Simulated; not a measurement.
A set of 12 reactions (group exchange), with CCSD(T)/CBS values in kJ/mol:

```csv
reaction,ΔE
`NC(S)C[SiH3]` + `C[Se][SiH3]` → `[SiH3]C[Se][SiH3]` + `CC(N)S`,-1.2
`CCC[SiH2]S` + `CC` → `CCCCC` + `[SiH3]S`,40.6
`FC[Se][SiH3]` + `CBN` → `NB[Se][SiH3]` + `CCF`,-76.8
`BN(B)CC` + `[GeH2]` → `C[CH2][GeH]` + `BNB`,-51.1
`N=C1OB1Br` + SiH₄ → `N=C1OB1[SiH3]` + HBr,77.7
`[SiH3]/N=[CH]\[SnH3]` + `[CH2]1[NH][GeH2]1` → `[SiH3][GeH]1[CH2][NH]1` + `N=[CH][SnH3]`,4.0
`CC(F)[SiH2]N` + `N#C[SiH](F)F` → `C[Si](F)(F)C#N` + `N[SiH2]CF`,-50.5
`NB[SiH2]Cl` + `[AlH2][NH][SiH3]` → `[SiH3][NH][AlH][SiH2]Cl` + `BN`,-19.2
`[SiH3][AlH][SnH3]` + `Cc1ccccc1` → `[SnH3][c]1ccccc1` + `[CH3][AlH][SiH3]`,34.4
`C#C[SiH](F)Cl` + CH₄ → `C#C[SiH](C)Cl` + H–F,135.4
`CCC(C(C)=O)C(C)=O` + `CCC` → `CCCC(C(C)=O)C(C)=O` + `CC`,0.9
`[SnH3]/[CH]=[C]1\[CH2][AlH]1` + `c1ccccc1` → `[SnH3][c]1ccccc1` + `C=[C]1[CH2][AlH]1`,12.8
```

Isolated molecules relaxed with PBE0-D4/def2-TZVP; ΔE leaves out vibrations. CBS: MP2 limit from def2 TZ/QZ plus the TZ coupled-cluster correction, frozen cores. This one scheme is used for every species. Double bonds are as drawn, so ΔE can hold a change between cis and trans. Functionals use def2-TZVPP. B3LYP here is the variant with VWN-RPA as its local correlation; programs differ in this. Elements past krypton have def2 core potentials. For Br, Ge, Se, Sn outer-core shells are correlated without core-valence functions, which leaves a few kJ/mol of doubt a bond. Scalar relativity is left out up to krypton. One conformer a species, not always the lowest.

**Question.** Give the mean, mean absolute and largest difference (level minus CCSD(T)/CBS, kJ/mol) for: PBE0-D4, B3LYP-D4, ωB97X-V, B2PLYP, PBE, r2SCAN, PBE0, B3LYP, HF/def2-TZVPP, SCS-MP2/def2-TZVPP, CCSD(T)/def2-TZVPP, HF/def2-QZVPP, HF/CBS(def2), CCSD/CBS(def2). (Best estimate.)

**Answer.** Computed: 
| level | mean | mean absolute | largest |
| --- | --- | --- | --- |
| PBE0-D4 | 0.0 | 3.8 | 12.3 |
| B3LYP-D4 | 2.2 | 2.9 | 6.8 |
| ωB97X-V | 1.5 | 2.5 | 7.3 |
| B2PLYP | 2.5 | 2.8 | 10.7 |
| PBE | 1.0 | 4.3 | 12.7 |
| r2SCAN | 2.4 | 3.5 | 8.6 |
| PBE0 | 0.7 | 3.6 | 14.3 |
| B3LYP | 3.3 | 3.8 | 13.6 |
| HF/def2-TZVPP | 4.5 | 6.0 | 23.2 |
| SCS-MP2/def2-TZVPP | 1.3 | 3.6 | 9.4 |
| CCSD(T)/def2-TZVPP | 0.3 | 1.7 | 4.9 |
| HF/def2-QZVPP | 4.8 | 6.2 | 24.9 |
| HF/CBS(def2) | 4.8 | 6.2 | 25.2 |
| CCSD/CBS(def2) | 0.4 | 1.0 | 2.9 |

The largest T1 diagnostic in the set is 0.017, for `N=C1OB1[SiH3]` (customary mark 0.02).

CCSD(T)/CBS is a level of theory with its own doubt, and the functionals carry their triple-zeta basis error, so these figures describe this set and don't rank the functionals.

Wall times of runs on species here (2 to 24 atoms): PBE0-D4/def2-TZVPP single point (46 runs), 0.15 to 28 s each on 2 to 5 threads, plus one NVIDIA H100 GPU for 6 of the runs; wB97X-V/def2-TZVPP single point (46 runs), 0.4 to 18 s each on 2 to 5 threads, plus one NVIDIA H100 GPU for 6 of the runs; PBE0-D4/def2-TZVP relaxation (46 runs), 0.76 to 84 s each on 2 to 5 threads, plus one NVIDIA H100 GPU for 6 of the runs; PBE0-D4/def2-TZVP vibrational analysis (34 runs), 1.2 s to 4 min each on 2 to 4 threads, plus one NVIDIA H100 GPU for 2 of the runs. They ran on various AMD EPYC, Arm Neoverse and Intel Xeon processors (where recorded). Some hosts and some GPUs were shared, and the program was a development build.
